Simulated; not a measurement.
Species: At+. Configuration: [Hg] 6p4. All-electron calculation, Dirac Kohn-Sham, PBEsol, spin-unpolarised, spherical densities, finite nucleus; open shells fill j = l - 1/2 first; Fermi nuclear charge, rms radius 5.5391 fm. Program: a radial shooting solver on a logarithmic mesh with Libxc functionals.

Radial electron density D(r) = 4 pi r^2 rho(r):

```
   r/bohr * D(r) (the largest magnitude, 161, reaches the edge; | marks zero)
 0.000686 |  *
0.0007987 |   *
0.0009298 |    *
 0.001082 |     *
  0.00126 |      *
 0.001467 |        *
 0.001708 |          *
 0.001988 |            *
 0.002314 |               *
 0.002694 |                 *
 0.003137 |                     *
 0.003652 |                        *
 0.004251 |                            *
 0.004949 |                                *
 0.005761 |                                   *
 0.006654 |                                      *
 0.007746 |                                         *
 0.009018 |                                          *
   0.0105 |                                          *
  0.01222 |                                          *
  0.01423 |                                        *
  0.01656 |                                      *
  0.01928 |                                     *
  0.02245 |                                      *
  0.02613 |                                        *
  0.03042 |                                            *
  0.03542 |                                                 *
  0.04123 |                                                     *
    0.048 |                                                      *
  0.05588 |                                                    *
  0.06505 |                                                *
  0.07573 |                                            *
  0.08816 |                                           *
   0.1026 |                                              *
   0.1195 |                                                  *
   0.1391 |                                                   *
   0.1619 |                                             *
   0.1885 |                                    *
   0.2195 |                              *
   0.2555 |                              *
   0.2974 |                                  *
   0.3463 |                                   *
   0.4031 |                              *
   0.4693 |                      *
   0.5463 |               *
    0.636 |           *
   0.7404 |         *
   0.8551 |        *
   0.9954 |       *
    1.159 |     *
    1.349 |   *
    1.571 |  *
    1.828 | *
    2.129 |*
    2.478 |*
    2.885 |*
    3.358 *
     3.91 *
    4.551 *
    5.299 *
    6.168 *
    7.181 *
     8.36 *
```

D(r) has 4 maxima, at r = 0.0102, 0.0472, 0.130, 0.333 bohr, and minima at 0.0202, 0.0834, 0.236 bohr, inside which lie 2.04, 10.97, 30.05 electrons.

The calculation behind this took 0.18 s of wall time on one thread (processor not recorded).
